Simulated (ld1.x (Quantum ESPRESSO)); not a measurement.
## C: TM pseudisation with PBE, scalar-relativistic reference atom.

Input for ld1.x (Quantum ESPRESSO) 7.5:

```
&input
   title='C', zed=6., rel=1, dft='PBE', iswitch=3,
   config='[He] 2s2 2p2',
   nld=2, rlderiv=3.40, eminld=-3.0, emaxld=5.0, deld=0.02
 /
 &inputp
   pseudotype=2, tm=.true., lloc=0,
   nlcc=.true., new_core_ps=.true., rcore=0.85,
   file_pseudopw='C.UPF', file_wfcaegen='ae.wfc', file_wfcncgen='nc.wfc', file_beta='beta', file_chi='chi'
 /
2
2P  2  1   2.00   0.00  3.15  3.15  0.0
2S  1  0   2.00   0.00  0.85  0.85  0.0
 &test
   configts(1)='2s2 2p2'
 /
```

Command:

```bash
ld1.x < C.in > C.out
```

The program printed (shortened: banner, matrices, multipoles, cross overlaps and the repeated all-electron block are left out):

```
Program LD1 v.7.5
     --------------------------- All-electron run ----------------------------

     C
     scalar relativistic calculation

     atomic number is  6.00
     dft =PBE   lsd =0 sic =0 latt =0  beta=0.20 tr2=1.0E-14
     Exchange-correlation= PBE
                           (   1   4   3   4   0   0   0)
     mesh =1073 r(mesh) = 100.30751 a.u. xmin = -7.00 dx = 0.01250
     1 Ry =  13.60569312 eV, c = 137.03599908

     n l     nl                  e(Ry)          e(Ha)          e(eV)
     1 0     1S 1( 2.00)       -20.0931       -10.0465      -273.3801
     2 0     2S 1( 2.00)        -1.0107        -0.5053       -13.7509
     2 1     2P 1( 2.00)        -0.3885        -0.1942        -5.2856

     final scf error:  7.5E-15 reached in  29 iterations

     Etot =     -75.529949 Ry,     -37.764975 Ha,   -1027.637314 eV

     Ekin =      75.328024 Ry,      37.664012 Ha,    1024.889976 eV
     Encl =    -176.093472 Ry,     -88.046736 Ha,   -2395.873743 eV
     Eh   =      35.391585 Ry,      17.695793 Ha,     481.527051 eV
     Exc  =     -10.156087 Ry,      -5.078043 Ha,    -138.180598 eV

     normalization and overlap integrals

     s(1S/1S) =  1.000000  <r> =   0.2706  <r2> =    0.0993  r(max) =   0.1730
     s(2S/2S) =  1.000000  <r> =   1.5715  <r2> =    2.9912  r(max) =   1.2162
     s(2P/2P) =  1.000000  <r> =   1.7999  <r2> =    4.2589  r(max) =   1.2011

     ------------------------ End of All-electron run ------------------------

     --------------------- Generating NC pseudopotential ---------------------

      Generating local pot.: lloc=0, matching radius rcloc =   0.8500

      Computing core charge for nlcc:

       r > 0.86 : true rho core
      Core charge pseudized with two Bessel functions
      Integrated core pseudo-charge :   0.31

      Wfc   2P  rcut= 3.184  Using Troullier-Martins method

     ------------------- End of pseudopotential generation -------------------

     Computing logarithmic derivative in   3.41102
     Computing logarithmic derivative in   3.41102
     Computing the partial wave expansion
       no projector for channel:   0
     R is outside the sphere for l=    1 j= 0.00

     ---------------------- Testing the pseudopotential ----------------------

     C
     scalar relativistic calculation

     atomic number is  6.00   valence charge is  4.00
     dft =PBE   lsd =0 sic =0 latt =0  beta=0.20 tr2=1.0E-14
     mesh =1073 r(mesh) = 100.30751 xmin = -7.00 dx = 0.01250

     n l     nl             e AE (Ry)        e PS (Ry)    De AE-PS (Ry)
     1 0     2S   1( 2.00)       -1.01067       -1.01067       -0.00000
     2 1     2P   1( 2.00)       -0.38849       -0.38849        0.00000

     eps = 1.5E-15  iter = 13

     Etot =     -75.529949 Ry,     -37.764975 Ha,   -1027.637314 eV
     Etotps =   -10.846079 Ry,      -5.423039 Ha,    -147.568422 eV

     Ekin =       5.308788 Ry,       2.654394 Ha,      72.229746 eV
     Encl =     -20.295966 Ry,     -10.147983 Ha,    -276.140683 eV
     Ehrt =       8.476929 Ry,       4.238465 Ha,     115.334500 eV
     Ecxc =      -3.191824 Ry,      -1.595912 Ha,     -43.426981 eV
     (Ecc =      -0.352325 Ry,      -0.176163 Ha,      -4.793626 eV)
     Epseu=      -1.144007 Ry,      -0.572003 Ha,     -15.565004 eV

     ---------------------- End of pseudopotential test ----------------------
```

Generation and configuration tests took about 0.99 s on one core of a shared server CPU.

Transferability test of the new file with ld1.x, input:

```
&input
   title='C', zed=6., rel=1, dft='PBE', iswitch=2,
   config='[He] 2s2 2p2'
 /
 &test
   file_pseudo='C.UPF', nconf=8,
   configts(1)='2s2 2p2',
   configts(2)='2s2 2p1',
   configts(3)='2s2 2p0',
   configts(4)='2s1 2p0',
   configts(5)='2s0 2p4',
   configts(6)='2s2 2p1.5',
   configts(7)='2s1 2p2',
   configts(8)='2s1 2p3'
 /
```

```bash
ld1.x < C.test.in > C.test.out
```

Pseudopotential blocks of its output, shortened (energy terms left out; the distinct warnings before each block abridged to one line each):

```
     ---------------------- Testing the pseudopotential ----------------------

     n l     nl             e AE (Ry)        e PS (Ry)    De AE-PS (Ry)
     1 0     2S   1( 2.00)       -1.01067       -1.01067       -0.00000
     2 1     2P   1( 2.00)       -0.38849       -0.38849        0.00000

     eps = 5.3E-15  iter = 12

     Etot =     -75.529950 Ry,     -37.764975 Ha,   -1027.637315 eV
     Etotps =   -10.846079 Ry,      -5.423039 Ha,    -147.568416 eV

     ---------------------- End of pseudopotential test ----------------------

          Warning: n=2, l=1 expected 0 nodes, found 1
     ---------------------- Testing the pseudopotential ----------------------

     n l     nl             e AE (Ry)        e PS (Ry)    De AE-PS (Ry)
     1 0     2S   1( 2.00)       -1.89321       -1.87990       -0.01331  !
     2 1     2P   1( 1.00)       -1.24984       -1.21416       -0.03568  !

     eps = 3.3E-16  iter =  9

     Etot =     -74.731642 Ry,     -37.365821 Ha,   -1016.775790 eV
     Etotps =   -10.060249 Ry,      -5.030124 Ha,    -136.876661 eV
     dEtot_ae =       0.798307 Ry
     dEtot_ps =       0.785830 Ry,   Delta E=       0.012478 Ry

     ---------------------- End of pseudopotential test ----------------------

          ---------------------- Testing the pseudopotential ----------------------

     n l     nl             e AE (Ry)        e PS (Ry)    De AE-PS (Ry)
     1 0     2S   1( 2.00)       -2.96779       -2.88864       -0.07915  !
     2 1     2P   1( 0.00)       -2.33472       -2.17711       -0.15761  !

     eps = 1.7E-15  iter = 12

     Etot =     -72.956190 Ry,     -36.478095 Ha,    -992.619534 eV
     Etotps =    -8.372453 Ry,      -4.186227 Ha,    -113.913029 eV
     dEtot_ae =       2.573759 Ry
     dEtot_ps =       2.473625 Ry,   Delta E=       0.100134 Ry

     ---------------------- End of pseudopotential test ----------------------

          ---------------------- Testing the pseudopotential ----------------------

     n l     nl             e AE (Ry)        e PS (Ry)    De AE-PS (Ry)
     1 0     2S   1( 1.00)       -4.12371       -4.01814       -0.10557  !
     2 1     2P   1( 0.00)       -3.53554       -3.25049       -0.28505  !

     eps = 7.8E-15  iter =  8

     Etot =     -69.413985 Ry,     -34.706993 Ha,    -944.425378 eV
     Etotps =    -4.921702 Ry,      -2.460851 Ha,     -66.963166 eV
     dEtot_ae =       6.115964 Ry
     dEtot_ps =       5.924377 Ry,   Delta E=       0.191588 Ry

     ---------------------- End of pseudopotential test ----------------------

          ---------------------- Testing the pseudopotential ----------------------

     n l     nl             e AE (Ry)        e PS (Ry)    De AE-PS (Ry)
     1 0     2S   1( 0.00)       -1.07284       -1.10700        0.03416  !
     2 1     2P   1( 4.00)       -0.44775       -0.46821        0.02046  !

     eps = 1.2E-15  iter = 11

     Etot =     -74.282291 Ry,     -37.141146 Ha,   -1010.662061 eV
     Etotps =    -9.584598 Ry,      -4.792299 Ha,    -130.405103 eV
     dEtot_ae =       1.247658 Ry
     dEtot_ps =       1.261480 Ry,   Delta E=      -0.013822 Ry

     ---------------------- End of pseudopotential test ----------------------

          ---------------------- Testing the pseudopotential ----------------------

     n l     nl             e AE (Ry)        e PS (Ry)    De AE-PS (Ry)
     1 0     2S   1( 2.00)       -1.42412       -1.42214       -0.00198
     2 1     2P   1( 1.50)       -0.78795       -0.77813       -0.00982  !

     eps = 1.4E-15  iter =  9

     Etot =     -75.238653 Ry,     -37.619327 Ha,   -1023.674027 eV
     Etotps =   -10.556690 Ry,      -5.278345 Ha,    -143.631087 eV
     dEtot_ae =       0.291296 Ry
     dEtot_ps =       0.289388 Ry,   Delta E=       0.001908 Ry

     ---------------------- End of pseudopotential test ----------------------

          ---------------------- Testing the pseudopotential ----------------------

     n l     nl             e AE (Ry)        e PS (Ry)    De AE-PS (Ry)
     1 0     2S   1( 1.00)       -1.90007       -1.92824        0.02817  !
     2 1     2P   1( 2.00)       -1.25670       -1.25674        0.00005

     eps = 1.3E-16  iter =  9

     Etot =     -74.088243 Ry,     -37.044121 Ha,   -1008.021894 eV
     Etotps =    -9.391609 Ry,      -4.695805 Ha,    -127.779351 eV
     dEtot_ae =       1.441707 Ry
     dEtot_ps =       1.454469 Ry,   Delta E=      -0.012763 Ry

     ---------------------- End of pseudopotential test ----------------------

          ---------------------- Testing the pseudopotential ----------------------

     n l     nl             e AE (Ry)        e PS (Ry)    De AE-PS (Ry)
     1 0     2S   1( 1.00)       -1.04376       -1.06096        0.01720  !
     2 1     2P   1( 3.00)       -0.41985       -0.43010        0.01025  !

     eps = 8.1E-17  iter =  9

     Etot =     -74.906837 Ry,     -37.453419 Ha,   -1019.159437 eV
     Etotps =   -10.219479 Ry,      -5.109739 Ha,    -139.043093 eV
     dEtot_ae =       0.623112 Ry
     dEtot_ps =       0.626600 Ry,   Delta E=      -0.003487 Ry

     ---------------------- End of pseudopotential test ----------------------
```
